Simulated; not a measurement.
The numbers below are computed, except where a source is named.
Species: Nd2+. Configuration: [Kr] 4d10 4f4 5s1 5p6 5f1 (not the ground configuration).

Level of theory: Dirac Kohn-Sham, exchange-only PBE, spin-unpolarised, spherical densities, point nucleus; open shells fill j = l - 1/2 first (a radial shooting solver on a logarithmic mesh with Libxc functionals).

Energy parts (hartree):
part                   energy
total              -9624.1637
kinetic            10383.0748
electron-nucleus  -23477.9792
Hartree             3689.9091
exchange            -219.1684

Orbitals (lengths in bohr, moments of r in powers of bohr; r(90%) holds 90 % of the orbital's charge):
orbital  occ.  eigenvalue (hartree)      <r^4>      <r>  r(90%)   <1/r>
1s1/2       2             -1594.395  1.526e-06  0.02363  0.0426   66.07
2s1/2       2             -258.3926  0.0002479   0.1005   0.156   15.64
2p1/2       2             -244.4883  0.0001551  0.08421   0.139   15.62
2p3/2       4             -225.3724  0.0001966  0.09063   0.147   14.03
3s1/2       2             -56.62104   0.009928   0.2659   0.391   5.664
3p1/2       2             -50.68659   0.009164   0.2556   0.384   5.578
3p3/2       4             -46.87056    0.01096   0.2681   0.401   5.182
3d3/2       4             -36.54204   0.008216   0.2394   0.374   5.052
3d5/2       6             -35.71695   0.008685   0.2433   0.380   4.952
4s1/2       2             -11.84827     0.2529   0.6075   0.873   2.352
4p1/2       2              -9.61015     0.2943   0.6241   0.908   2.246
4p3/2       4              -8.78353     0.3511   0.6523   0.949   2.114
4d3/2       4              -5.10726     0.5335   0.7017    1.06   1.893
4d5/2       6              -4.96131     0.5649   0.7118    1.07   1.860
5s1/2       1              -2.20095      8.165    1.451    2.08  0.9164
5p1/2       2              -1.58758      13.19    1.618    2.35  0.8133
5p3/2       4              -1.46760      15.99    1.697    2.47  0.7687
4f5/2       4              -0.79909      5.061    1.024    1.77   1.296
4f7/2       0              -0.78343      5.338    1.036    1.79   1.282
5f5/2       1              -0.21313       2240    5.784    8.60  0.2159
5f7/2       0              -0.21270       2264    5.802    8.62  0.2157

The highest occupied level is 5f5/2 at -5.799 eV. The configuration is held as typed, so some empty levels lie below it. Summed over all electrons, <r^2> = 75.68 bohr^2, which gives a Langevin (diamagnetic) susceptibility term of -59.9 x 10^-6 cm^3/mol. The density falls to 0.001 e/bohr^3 at r = 4.06 bohr.

Run time: the run behind this needed 0.25 s of wall time on one thread of Arm Neoverse N1. The host was shared with other jobs, which can slow a run.
